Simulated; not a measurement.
A set of 12 reactions (hydrogenolysis), with CCSD(T)/CBS values in kJ/mol:

```tsv
reaction	ΔE
`C[O][Al]([OH])[CH2]Cl` + H₂ → `C[O][AlH][CH2]Cl` + H₂O	114.2
`C=C(F)NC` + H₂ → `C=CF` + CH₃NH₂	-39.8
`CO[Si]N` + H₂ → `N[SiH]` + CH₃OH	121.1
`NCSCO` + H₂ → `CSCN` + H₂O	-104.2
`[CH3][Al]([I])[I]` + H₂ → `[CH3][AlH][I]` + HI	144.7
`B[SiH2]BO` + H₂ → `B[SiH2]B` + H₂O	118.8
`CB(F)[SiH2][AlH2]` + H₂ → `CB(F)[SiH3]` + `[AlH3]`	-1.2
`F[C@H]1[SiH2][C@@H]1Cl` + H₂ → `FC1C[SiH2]1` + HCl	-91.2
`B[SiH](C)C` + H₂ → `C[SiH2]C` + BH₃	-42.0
`[SiH3]OB(S)O[SiH3]` + H₂ → `[SiH3]OBO[SiH3]` + H₂S	32.1
`C#[C][InH][Cl]` + H₂ → `C#[C][InH2]` + HCl	109.9
`C[O][Ga]([CH3])[NH2]` + H₂ → `C[O][GaH][CH3]` + NH₃	27.8
```

Computed with an electronic-structure code on PBE0-D4/def2-TZVP structures; ΔE is electronic, products minus reactants. CCSD(T)/CBS adds triple-zeta CCSD(T) − MP2 to the extrapolated MP2 energy (def2 sets, frozen cores). This one scheme is used for every species. Functionals use def2-TZVPP. B3LYP here is the variant with VWN-RPA as its local correlation; programs differ in this. def2 core potentials past Kr. For Ga, I, In outer-core shells are correlated without core-valence functions, which leaves a few kJ/mol of doubt a bond. Scalar relativity is left out up to krypton. One conformer a species, not always the lowest. Close contacts that the SMILES don't draw, and that count in the energies: Cl···Al 2.55 Å in `C[O][AlH][CH2]Cl`.

**Question.** Give the mean, mean absolute and largest difference (level minus CCSD(T)/CBS, kJ/mol) for: r2SCAN-D4, PBE0-D4, B3LYP-D4, ωB97X-V, ωB97M-V, PBE, HF/def2-TZVPP, SCS-MP2/def2-TZVPP, CCSD/def2-TZVPP, CCSD(T)/def2-TZVPP, HF/def2-QZVPP, MP2/def2-QZVPP, SCS-MP2/def2-QZVPP, HF/CBS(def2). (Estimate.)

**Answer.** Computed: 
```json
{"level": "r2SCAN-D4", "mean": "5.7", "mean absolute": "6.8", "largest": "16.0"}
{"level": "PBE0-D4", "mean": "0.7", "mean absolute": "6.5", "largest": "-10.7"}
{"level": "B3LYP-D4", "mean": "1.0", "mean absolute": "5.0", "largest": "-9.1"}
{"level": "ωB97X-V", "mean": "-1.3", "mean absolute": "4.7", "largest": "-11.9"}
{"level": "ωB97M-V", "mean": "-1.3", "mean absolute": "4.8", "largest": "-9.3"}
{"level": "PBE", "mean": "0.0", "mean absolute": "9.0", "largest": "-14.2"}
{"level": "HF/def2-TZVPP", "mean": "-18.0", "mean absolute": "18.0", "largest": "-35.0"}
{"level": "SCS-MP2/def2-TZVPP", "mean": "-1.7", "mean absolute": "3.7", "largest": "-10.9"}
{"level": "CCSD/def2-TZVPP", "mean": "-6.8", "mean absolute": "6.8", "largest": "-14.3"}
{"level": "CCSD(T)/def2-TZVPP", "mean": "-2.4", "mean absolute": "3.5", "largest": "-9.5"}
{"level": "HF/def2-QZVPP", "mean": "-18.1", "mean absolute": "18.1", "largest": "-35.7"}
{"level": "MP2/def2-QZVPP", "mean": "4.9", "mean absolute": "5.8", "largest": "12.1"}
{"level": "SCS-MP2/def2-QZVPP", "mean": "-0.5", "mean absolute": "3.0", "largest": "-9.9"}
{"level": "HF/CBS(def2)", "mean": "-18.1", "mean absolute": "18.1", "largest": "-35.8"}
```

The largest T1 diagnostic in the set is 0.016, for `B[SiH2]BO` (customary mark 0.02).

CCSD(T)/CBS is a level of theory with its own doubt, and the functionals carry their triple-zeta basis error, so these figures describe this set and don't rank the functionals.

Wall-clock times of runs on species here (2 to 13 atoms): PBE0-D4/def2-TZVPP single point (34 runs), 0.05 to 4 s each on 2 to 4 threads, plus one NVIDIA H100 GPU for 3 of the runs; r2SCAN-D4/def2-TZVPP single point (34 runs), 0.2 to 8.1 s each on 2 to 4 threads, plus one NVIDIA H100 GPU for 3 of the runs; CCSD(T)/def2-QZVPP single point (11 runs), 0.15 to 87 s each on 2 threads, plus one NVIDIA H100 GPU for one of the runs; wB97M-V/def2-TZVPP single point (34 runs), 0.15 to 16 s each on 2 to 4 threads, plus one NVIDIA H100 GPU for 3 of the runs; MP2/def2-QZVPP single point (23 runs), 4.9 to 56 s each on 2 to 4 threads, plus one NVIDIA H100 GPU for 3 of the runs; PBE0-D4/def2-TZVP vibrational analysis (28 runs), 0.15 s to 3.2 min each on 2 to 4 threads, plus one NVIDIA H100 GPU for one of the runs. They ran on various AMD EPYC, Arm Neoverse and Intel Xeon processors (where recorded). Some hosts and some GPUs were shared with other jobs. The program was a development build.
